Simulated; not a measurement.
Mt I, configuration [Rn] 5f14 6d7 7s2 (a chosen configuration; the ground configuration is not known). Calculated with a radial shooting solver on a logarithmic mesh with Libxc functionals: non-relativistic Kohn-Sham, BLYP, spin-polarised, spherical densities, point nucleus; open shells are filled with parallel spins first (spin-orbit coupling, left out, can overturn this in heavy ions); relativity is left out, which matters for an element this heavy.

Local quantities along the radius. ELF = 1/(1 + alpha^2) is the electron localisation function; alpha = (tau - tau_W)/tau_unif compares the Pauli kinetic energy density with that of the uniform gas (summed over spins); 4 pi r^2 rho is in e/bohr; r v_xc is r times the local exchange-correlation potential of spin up (hartree bohr).

r (bohr)     ELF    alpha  4 pi r^2 rho   r v_xc
0.0009044  0.999  0.02720         7.934  -0.1204
0.00107    0.999  0.02855         10.71  -0.1343
0.001266   0.999  0.03024         14.36  -0.1502
0.001497   0.999  0.03237         19.11  -0.1684
0.001757   0.999  0.03494         24.86  -0.1881
0.002078   0.999  0.03841         32.44  -0.2114
0.002458   0.998  0.04297         41.80  -0.2374
0.002908   0.998  0.04907         53.05  -0.2662
0.00344    0.997  0.05743         66.15  -0.2975
0.00407    0.995  0.06915         80.79  -0.3310
0.004814   0.993  0.08609         96.33  -0.3661
0.005695   0.988   0.1114         111.7  -0.4018
0.006736   0.978   0.1504         125.4  -0.4368
0.007969   0.957   0.2128         135.8  -0.4696
0.009427   0.910   0.3150         141.6  -0.4985
0.01115    0.811   0.4826         142.4  -0.5223
0.01319    0.644   0.7427         139.1  -0.5410
0.0156     0.462    1.080         134.8  -0.5567
0.01846    0.352    1.356         134.2  -0.5756
0.02184    0.350    1.361         141.6  -0.6127
0.02562    0.442    1.124         157.5  -0.6793
0.03031    0.584   0.8438         180.1  -0.7691
0.03586    0.683   0.6816         200.6  -0.8512
0.04242    0.692   0.6676         209.4  -0.9095
0.05018    0.603   0.8119         203.2  -0.9403
0.05936    0.460    1.084         190.0  -0.9545
0.07021    0.394    1.240         184.7  -0.9865
0.08306    0.473    1.055         195.1   -1.080
0.09825    0.610   0.7990         210.0   -1.197
0.1162     0.651   0.7324         207.7   -1.263
0.1375     0.531   0.9391         182.6   -1.258
0.1626     0.375    1.292         157.7   -1.235
0.1924     0.426    1.161         156.5   -1.318
0.2276     0.626   0.7732         167.3   -1.478
0.2692     0.710   0.6387         154.6   -1.526
0.3185     0.569   0.8698         111.9   -1.422
0.3737     0.284    1.586         74.53   -1.264
0.4421     0.319    1.460         64.81   -1.274
0.523      0.628   0.7689         71.67   -1.498
0.6186     0.708   0.6421         67.95   -1.553
0.7318     0.584   0.8434         50.26   -1.460
0.8657     0.392    1.244         32.67   -1.323
1.024      0.367    1.313         22.86   -1.261
1.211      0.525   0.9517         17.94   -1.285
1.433      0.633   0.7607         13.66   -1.276
1.695      0.585   0.8426         9.246   -1.202
2.005      0.438    1.133         5.656   -1.092
2.372      0.312    1.486         3.342  -0.9782
2.806      0.275    1.624         2.015  -0.8756
3.319      0.319    1.461         1.235  -0.7854
3.927      0.417    1.183        0.7299  -0.7003
4.645      0.528   0.9447        0.3912  -0.6152
5.451      0.613   0.7947        0.1879  -0.5328
6.448      0.659   0.7188       0.07179  -0.4375
7.628      0.655   0.7258       0.02161  -0.3378
9.023      0.592   0.8305      0.004939  -0.2608
10.67      0.457    1.091     0.0008223  -0.1985

On this mesh the ELF has minima near r = 0.022, 0.070, 0.16, 0.37, 1.0, 2.8 bohr, which separate the shells, and maxima near 0.042 (0.69), 0.12 (0.65), 0.27 (0.71), 0.62 (0.71), 1.4 (0.63), 6.4 (0.66).

Timing: the calculation behind this took 0.31 s on one thread of Arm Neoverse V2. The host was shared with other jobs, which can slow a run.
